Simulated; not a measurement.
Several settings on one geometry of LaCp2F(THF) (C₁₄H₁₈FLaO) (that of the charge 0 singlet, PBE-D4/def2-SVP). The program on 2 threads of AMD EPYC 7R13 on a shared host and a share (18 GiB) of an NVIDIA H100 80GB HBM3; times are rough.

```xyz
35

La   -0.308    1.231    0.334
C    -2.359    1.535    2.268
C    -1.165    1.918    2.955
C    -0.379    0.750    3.157
C    -1.089   -0.359    2.602
C    -2.316    0.124    2.064
H    -3.189    2.200    1.994
H    -0.901    2.935    3.278
H     0.595    0.709    3.664
H    -0.768   -1.410    2.634
H    -3.097   -0.481    1.584
C    -1.642    2.312   -1.921
C    -2.531    1.303   -1.439
C    -1.942    0.034   -1.707
C    -0.690    0.260   -2.358
C    -0.507    1.666   -2.496
H    -1.815    3.397   -1.889
H    -3.508    1.474   -0.967
H    -2.394   -0.944   -1.488
H    -0.009   -0.517   -2.735
H     0.351    2.168   -2.963
F     1.387    2.619    0.378
O     1.339   -0.724    0.118
C     2.633   -0.479   -0.509
C     3.230   -1.867   -0.720
C     1.977   -2.717   -0.986
C     0.974   -2.124    0.002
H     3.218    0.184    0.158
H     2.464    0.053   -1.473
H     3.960   -1.889   -1.552
H     3.749   -2.213    0.199
H     1.625   -2.573   -2.029
H     2.136   -3.802   -0.826
H    -0.080   -2.183   -0.339
H     1.049   -2.591    1.009
```

Totals from different functionals, basis sets or treatments of relativity can't be compared as stabilities.

In the def2 sets La takes a core potential; there is no spin–orbit coupling. Correlated methods freeze 16 core orbitals; core or outer-core shells of La are correlated, in sets that lack core-valence functions.

Scalar relativity in a set contracted without it gives distorted totals.

The spins typed aren't always the lowest for that charge.

**Question.** Give the basis size and estimate the energy, ⟨S²⟩ and time of these runs.

```tsv
run	method	charge	state	further keys
1	UKS ωPBEh/def2-TZVP	-1	doublet	fitting: {mean_field: def2-universal-jkfit}; scf: {omitted_lower_state_checks: [starts]}; forces asked
2	RKS B2GP-PLYP/def2-SVPD	0	singlet	fitting: {mean_field: def2-universal-jkfit}; pseudopotentials: {relativity: none}; scf: {lower_state_search: full}
3	RKS r2SCAN50-D3(BJ)/def2-mTZVPP	0	singlet	fitting: {mean_field: def2-universal-jkfit}; pseudopotentials: {relativity: scalar}; scf: {omitted_lower_state_checks: [starts]}
4	RKS B97M-V/def2-SVPD	0	singlet	fitting: {mean_field: def2-universal-jkfit}; scf: {omitted_lower_state_checks: [starts]}; forces asked
```

**Answer.** 
```json
{"run": "1", "functions": "644", "energy (Eh)": "-750.6014", "⟨S²⟩": "0.75", "wall time": "15 s"}
{"run": "2", "functions": "505", "energy (Eh)": "-749.6364", "⟨S²⟩": "–", "wall time": "17 s"}
{"run": "3", "functions": "437", "energy (Eh)": "-751.1211", "⟨S²⟩": "–", "wall time": "8 s"}
{"run": "4", "functions": "505", "energy (Eh)": "-750.6033", "⟨S²⟩": "–", "wall time": "14 s"}
```

The highest occupied level of an anion often lies above zero with these methods, and sets without diffuse functions describe the outer electron poorly.
